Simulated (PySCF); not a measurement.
Zero-point energy (kcal/mol) of eight halogen compounds: PBE-D3(BJ) beside B3LYP-D3(BJ), computed with PySCF for isolated molecules in the bases named; differences from unrounded values. The eight are the first of their class met in an unordered collection, after screening for sound electronic states; none was chosen by its value. Each level has its own optimised geometry.

```
molecule                                                             basis  B3LYP-D3(BJ)  PBE-D3(BJ)  difference
----------------------------------------------------------------  --------  ------------  ----------  ----------
C4H3Cl2F, SMILES ClC([C@H](C#C)F)Cl                               def2-SVP         37.05       35.82       -1.23
(E)-1-bromo-2-fluoroprop-1-ene (C3H4BrF), SMILES F/C(=C/Br)C      def2-SVP         39.20       38.13       -1.07
trans-1,3,3,3-tetrafluoropropene (C3H2F4), SMILES F/C=C/C(F)(F)F  def2-SVP         31.43       30.43       -1.00
1-bromo-3-chloropropa-1,2-diene (C3H2BrCl), SMILES ClC=C=CBr      def2-SVP         23.68       22.99       -0.69
1,1-dichloroprop-1-ene (C3H4Cl2), SMILES CC=C(Cl)Cl               def2-SVP         38.55       37.53       -1.02
(E)-1-bromo-1-fluoroprop-1-ene (C3H4BrF), SMILES C/C=C(\F)Br      def2-SVP         39.22       38.17       -1.05
1,2-dichlorocyclobutene (C4H4Cl2), SMILES ClC1=C(Cl)CC1           def2-SVP         43.06       41.93       -1.13
(Z)-2,3-difluorobut-2-ene (C4H6F2), SMILES F/C(=C(\F)C)C          def2-SVP         57.88       56.30       -1.58
```

PBE-D3(BJ) lies below B3LYP-D3(BJ) in 8 and above it in 0 of the eight; the mean signed difference is -1.10 and the largest -1.58 kcal/mol.
